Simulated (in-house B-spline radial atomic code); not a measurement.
Settings and results of a run for the radium ion Ra⁵⁺. Level of theory: scalar-relativistic (X2C) B3LYP, spin-polarised, spherical fractional occupations, exact exchange averaged over the configuration, Fermi nucleus of rms radius 5.7211 fm; calculated with an all-electron radial atomic-structure program (B-spline basis).

Command:
```bash
python run_scf.py task.json out
```
Settings (nuclear radius in fm, mass in u):
```
Z                88
configuration    [Xe] 4f14 5d10 6s2 6p3
hamiltonian      x2c
method           b3lyp
spin_polarised   True
nucleus          fermi
rms_radius       5.7211
atomic_mass      226.02541
speed_of_light   137.035999084
exact_exchange   averaged over the configuration
```

Output (hartree, bohr):
```
 radial grid: 70 intervals, B-splines of order 8, outer radius 33.6842 bohr

 iter        energy (Eh)    residual
    1      -24970.428048    1.17e+00
    2      -24975.316818    2.35e-01
    3      -24976.319694    6.17e-02
    4      -24976.387838    2.04e-02
    5      -24976.395035    7.56e-03
    6      -24976.396032    8.00e-04
    7      -24976.396040    3.24e-04
    8      -24976.396042    1.25e-05
    9      -24976.396042    8.39e-07

 total energy                    -24976.39604
 kinetic                           29927.8494
 electron-nucleus                 -63755.4329
 Hartree                            9297.6928
 exact exchange                      -87.8960
 exchange-correlation               -358.6094

 orbital      occ     eigenvalue          <r>       <r^2>       <1/r>       r_max
 1s up      1.000     -3818.9017    0.0136506  0.00026722     129.467     0.00773
 1s down    1.000     -3818.8962    0.0136506 0.000267219     129.467     0.00773
 2s up      1.000      -704.4810    0.0602247   0.0043682     30.7864     0.05144
 2s down    1.000      -704.4785    0.0602247  0.00436819     30.7864     0.05144
 2p up      3.000      -598.1374    0.0556183  0.00380605     23.3438     0.04283
 2p down    3.000      -598.1329    0.0556185  0.00380607     23.3437     0.04283
 3s up      1.000      -176.8028     0.157171   0.0284231     10.9332       0.146
 3s down    1.000      -176.7991     0.157171   0.0284231      10.933       0.146
 3p up      3.000      -146.6770     0.159974   0.0298093     8.99024       0.147
 3p down    3.000      -146.6723     0.159975   0.0298097      8.9901       0.147
 3d up      5.000      -116.8731     0.146221   0.0250132     8.19386      0.1203
 3d down    5.000      -116.8699     0.146221    0.025013     8.19387      0.1203
 4s up      1.000       -45.1214     0.343808     0.13356     4.58185      0.3265
 4s down    1.000       -45.1146      0.34381     0.13356     4.58163      0.3265
 4p up      3.000       -35.1635     0.367157    0.153273     3.88699      0.3455
 4p down    3.000       -35.1560     0.367159    0.153271     3.88681      0.3455
 4d up      5.000       -23.9852     0.384109    0.170022     3.45561      0.3507
 4d down    5.000       -23.9791     0.384068    0.169982     3.45592      0.3507
 5s up      1.000       -10.9752     0.732806    0.600435     1.95812      0.6901
 5s down    1.000       -10.9571     0.733046    0.600742     1.95702      0.6903
 5p up      3.000        -7.9529     0.822482    0.759662     1.65275       0.763
 5p down    3.000        -7.9351     0.822267    0.758878     1.65223      0.7635
 4f up      7.000       -12.1286     0.387707    0.177136     3.08571      0.3083
 4f down    7.000       -12.1228     0.387637    0.177066     3.08614      0.3083
 5d up      5.000        -4.4895     0.990935     1.11643     1.32905      0.8807
 5d down    5.000        -4.4665     0.984901     1.10124     1.33606      0.8798
 6s up      1.000        -3.1301      1.60946     2.87639    0.824866       1.498
 6s down    1.000        -3.0044      1.60063      2.8515    0.834241       1.486
 6p up      3.000        -2.3463      1.87961     3.92573    0.686602       1.743
```

Run time, properties included: 1.1 s on 1 thread of Arm Neoverse N1, with other jobs on the host.

One-electron X2C: radii and densities carry no picture-change correction, so inner-shell <1/r> comes out high (for 1s by about 2 % at Z = 33, 5 % at 54, 10 % at 75, 30 % at 118) and <r> low.
